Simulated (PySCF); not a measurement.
A geometry optimisation on `N#[C][GeH2][GeH2][SiH3]`.

Method: PBE0-D3(BJ)/def2-SVP geometry optimisation, gas phase (PySCF 2.14.0). Start geometry: GFN2-xTB. The input is one job of a driver script: a line of settings, then coordinates in Å.

Command:
```bash
OMP_NUM_THREADS=1 python probes_run.py task.json out
```

Input:
```
{"job": {"xc": "PBE0", "basis": "def2-SVP", "d3": "d3bj", "grid": 1, "shake": 0.01, "kind": "geom"}, "charge": 0, "multiplicity": 1}
N      1.423850     3.149820     0.039850
C      1.598540     2.044120    -0.025370
Ge     1.819350     0.145360    -0.106260
Ge    -0.136680    -0.974530     0.591120
Si    -2.204460    -0.348880    -0.424760
H      3.093520    -0.054330     0.711210
H      2.282170    -0.057540    -1.532190
H      0.182950    -2.444530     0.454210
H     -0.167760    -0.834850     2.124070
H     -2.148130    -0.652780    -1.834160
H     -2.412880     1.089600    -0.215140
H     -3.290790    -1.089720     0.208380
```

Output:
```
step   0  E = -4539.10647404  max force = 0.105385
step   1  E = -4539.11643726  max force = 0.011046
step   2  E = -4539.11688732  max force = 0.002650
step   3  E = -4539.11702271  max force = 0.001771
step   4  E = -4539.11711029  max force = 0.002559
step   5  E = -4539.11715283  max force = 0.001397
step   6  E = -4539.11716268  max force = 0.000278
optimisation converged
```

Energies in Eh; «max force» is the largest Cartesian gradient component in Eh/bohr.

Give the first gradient maximum in eV/Å.

With 1 Eh/bohr = 51.422 eV/Å, 5.419 eV/Å.

How much energy does the optimisation release, in eV?

E(step 0) − E(last step) = 0.010689 Eh, which is 0.291 eV.

In short: final energy -4539.11716 Eh after 6 steps; dipole 3.78 D.

Where do the atoms end?

0.225 Å rms from the input after alignment:
```
atom  x, y, z in Å
N1     1.3085    3.0269   -0.1991
C2     1.6075    1.9100   -0.2935
Ge3    1.9915    0.0213   -0.4227
Ge4    0.0156   -1.0940    0.4342
Si5   -1.8695   -0.2244   -0.7346
H6     3.2798   -0.2077    0.3802
H7     2.2342   -0.2490   -1.9150
H8     0.1849   -2.6086    0.2064
H9    -0.0640   -0.8222    1.9471
H10   -1.7054   -0.5373   -2.1865
H11   -1.9179    1.2540   -0.5419
H12   -3.1303   -0.8468   -0.2314
```

Estimate the wall time. Hardware: one thread of an AMD EPYC 7R43, shared host with 256 logical CPUs at a one-minute load of 127. And the peak memory of the process?

About 1.8 min, with 0.64 GiB resident at the peak, the Python interpreter and its libraries included.
Labels such as C1 count atoms from 1, the log's own numbers from 0.
